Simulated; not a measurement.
Dy+, 65 electrons, occupied as [Xe] 4f(5/2: 6, 7/2: 4) 5d(3/2: 1, 5/2: 0) (not the ground configuration). Method: Dirac Kohn-Sham, relativistic LDA (MacDonald-Vosko exchange, VWN5 correlation), spin-unpolarised, spherical densities, finite nucleus; Fermi nuclear charge, rms radius 5.2218 fm; computed with a radial shooting solver on a logarithmic mesh with Libxc functionals.

Unscreened Slater integrals over Kohn-Sham orbitals (cm^-1). Large and small components are both included. Empty in this configuration: 5d5/2.

integral          value
F0(5d3/2,5d3/2)   69329
F2(5d3/2,5d3/2)   33859
F0(5d3/2,4f7/2)   92347
F2(5d3/2,4f7/2)   20102
G3(5d3/2,4f7/2)  8198.9
G5(5d3/2,4f7/2)  5983.3
F0(5d3/2,4f5/2)   92568
F2(5d3/2,4f5/2)   19716
G1(5d3/2,4f5/2)   10868
G3(5d3/2,4f5/2)  7837.1
F0(5d3/2,5p3/2)   86067
F2(5d3/2,5p3/2)   36902
G1(5d3/2,5p3/2)   41447
G3(5d3/2,5p3/2)   24978
F0(5d3/2,5d5/2)   68197
F2(5d3/2,5d5/2)   33276
G2(5d3/2,5d5/2)   33259
G4(5d3/2,5d5/2)   21205
F0(4f7/2,4f7/2)  235450
F2(4f7/2,4f7/2)  107770
F4(4f7/2,4f7/2)   66883
F6(4f7/2,4f7/2)   47919
F0(4f7/2,4f5/2)  237920
F2(4f7/2,4f5/2)  109100
F4(4f7/2,4f5/2)   67738
G2(4f7/2,4f5/2)  108840
G4(4f7/2,4f5/2)   67586
G6(4f7/2,4f5/2)   48434
F0(4f7/2,5p3/2)  148620
F2(4f7/2,5p3/2)   50479
G2(4f7/2,5p3/2)   27966
G4(4f7/2,5p3/2)   21000
F0(4f7/2,5d5/2)   89645
F2(4f7/2,5d5/2)   18875
F4(4f7/2,5d5/2)  8928.6
G1(4f7/2,5d5/2)   10564
G3(4f7/2,5d5/2)  7551.4
G5(4f7/2,5d5/2)  5516.6
F0(4f5/2,4f5/2)  240440
F2(4f5/2,4f5/2)  110470
F4(4f5/2,4f5/2)   68627
F0(4f5/2,5p3/2)  149350
F2(4f5/2,5p3/2)   50112
G2(4f5/2,5p3/2)   27224
G4(4f5/2,5p3/2)   20541
F0(4f5/2,5d5/2)   89849
F2(4f5/2,5d5/2)   18499
F4(4f5/2,5d5/2)  8662.9
G1(4f5/2,5d5/2)  9938.0
G3(4f5/2,5d5/2)  7199.6
G5(4f5/2,5d5/2)  5281.1
F0(5p3/2,5p3/2)  124390
F2(5p3/2,5p3/2)   66371
F0(5p3/2,5d5/2)   83923
F2(5p3/2,5d5/2)   35185
G1(5p3/2,5d5/2)   38707
G3(5p3/2,5d5/2)   23333
F0(5d5/2,5d5/2)   67120
F2(5d5/2,5d5/2)   32759
F4(5d5/2,5d5/2)   20879

Run time: the calculation behind this took 0.27 s (wall time) on one thread (processor not recorded).
